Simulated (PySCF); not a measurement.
Al(H)(Cl)2(MeCN) (C₂H₄AlCl₂N), SMILES CC#N.[Cl][AlH][Cl] (of its parts, which are bonded in the computed structure), neutral, multiplicity 1.

Geometry optimised at B3LYP-D3(BJ)/def2-SVP. The structure was generated by enumeration; whether it is a known compound was not checked.

Vertical ionisation energy (IE) and electron affinity (EA) in eV. Rows of orbital energies are one-electron estimates. Where ΔSCF, EOM or ADC give a negative EA the extra electron is unbound and the value depends on the basis.

| level | IE | EA |
|---|---|---|
| −ε(HOMO), −ε(LUMO), M06-2X/def2-TZVP (PySCF) | 9.19 | 0.34 |
| −ε(HOMO), −ε(LUMO), PBE/def2-TZVP (PySCF) | [?] | [?] |

Problem. Some entries are withheld; supply them. (An estimate is asked for; the answer gives what the named calculation found.)

Solution. 
- −ε(HOMO), −ε(LUMO), PBE/def2-TZVP (PySCF), IE: 6.61
- −ε(HOMO), −ε(LUMO), PBE/def2-TZVP (PySCF), EA: 2.39
